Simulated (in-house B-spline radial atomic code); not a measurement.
## Pu⁵⁴⁺: [Kr] 4d4

All numbers are computed (Dirac-Kohn-Sham BP86, spherical fractional occupations; Fermi nucleus of rms radius 5.8948 fm) with a B-spline radial code for spherical atoms, not measured.

Z_r = [3n² - l(l+1)]/(2<r>); Z_e = n√(-2ε); the last column is Slater's effective charge. Values are occupation-weighted means over j. An effective charge above Z reflects the relativistic contraction of the inner shells.

| shell | electrons | ε (eV) | <r> (bohr) | Z_r | Z_e | Slater |
| --- | --- | --- | --- | --- | --- | --- |
| 1s | 2 | -124780 | 0.01323 | 113.38 | 95.77 | 93.70 |
| 2s | 2 | -25843 | 0.05467 | 109.76 | 87.17 | 89.85 |
| 2p | 6 | -22228 | 0.05109 | 97.87 | 80.84 | 89.85 |
| 3s | 2 | -8635.5 | 0.141 | 95.73 | 75.58 | 82.75 |
| 3p | 6 | -7610.6 | 0.1441 | 86.76 | 70.95 | 82.75 |
| 3d | 10 | -6605.6 | 0.1322 | 79.42 | 66.10 | 72.85 |
| 4s | 2 | -3987.4 | 0.2853 | 84.12 | 68.48 | 66.25 |
| 4p | 6 | -3609 | 0.2981 | 77.15 | 65.15 | 66.25 |
| 4d | 4 | -3217.6 | 0.2982 | 70.43 | 61.51 | 56.95 |

The least bound orbital is 4d5/2 at -3191 eV, while the most diffuse is 4p3/2 (<r> = 0.307 bohr against 0.301 bohr): energy order and size order differ.

Spin-orbit splittings of the orbital energies (j = l + 1/2 above j = l - 1/2 when positive): 2p 4266 eV, 3p 1015 eV, 3d 205.2 eV, 4p 332.8 eV, 4d 67.44 eV.

For the 1s electron the small component carries 13.4 % of the norm, the zero-frequency Breit interaction raises the level by 552 eV, self-energy by 382.7 eV, and vacuum polarisation lowers it by 98.44 eV.

The density falls to 0.001 bohr⁻³ at 0.8259 bohr; Σ<r²> = 1.6194 bohr² gives, by the non-relativistic formula and without the paramagnetism of open shells, a Langevin diamagnetic susceptibility of -1.283×10⁻⁶ cm³/mol.

Cost: the run behind this took 0.55 s of wall time on one thread (processor not recorded).
